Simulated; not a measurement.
Results of a calculation; reference values are marked as such.
All-electron atom: the plutonium ion Pu53+ in [Kr] 4d5.

Code: a radial shooting solver on a logarithmic mesh with Libxc functionals. Model: scalar-relativistic Kohn-Sham, r2SCAN, spin-polarised, spherical densities, finite nucleus; open shells are filled with parallel spins first (spin-orbit coupling, left out, can overturn this in heavy ions); meta-GGA in the generalised Kohn-Sham scheme; Fermi nuclear charge, rms radius 5.8948 fm.

Energy parts (eV):
part                       energy
total                  -747698.56
kinetic                 896239.87
electron-nucleus      -1780489.92
Hartree                 146809.45
exchange-correlation    -10257.96

Orbitals (lengths in bohr, moments of r in powers of bohr; <r^-3> diverges for s and p1/2):
orbital	occ.	eigenvalue (eV)	<r^2>	<r^-3>
1s up	1	-125098.9	0.0002464	-
1s down	1	-125098.8	0.0002464	-
2s up	1	-25884.49	0.003665	-
2s down	1	-25872.97	0.003664	-
2p up	3	-21839.96	0.003313	52130
2p down	3	-21830.22	0.003311	52160
3s up	1	-8591.311	0.02300	-
3s down	1	-8588.451	0.02298	-
3p up	3	-7462.513	0.02467	13140
3p down	3	-7458.758	0.02463	13140
3d up	5	-6537.352	0.02040	1431
3d down	5	-6529.028	0.02040	1429
4s up	1	-3937.080	0.09257	-
4s down	1	-3911.456	0.09274	-
4p up	3	-3526.330	0.1029	4351
4p down	3	-3501.265	0.1032	4331
4d up	5	-3155.811	0.1029	467.0
4d down	0	-3130.309	0.1032	467.1

The highest occupied level is 4d up at -3155.8 eV. The spin density at the nucleus is -123.1 e/bohr^3 (1s -12.3, 2s -300.6, 3s 117.5, 4s 72.3). Spin moment in Bohr magnetons: 5.

The run behind this took 0.17 s (wall time) on one thread (processor not recorded).
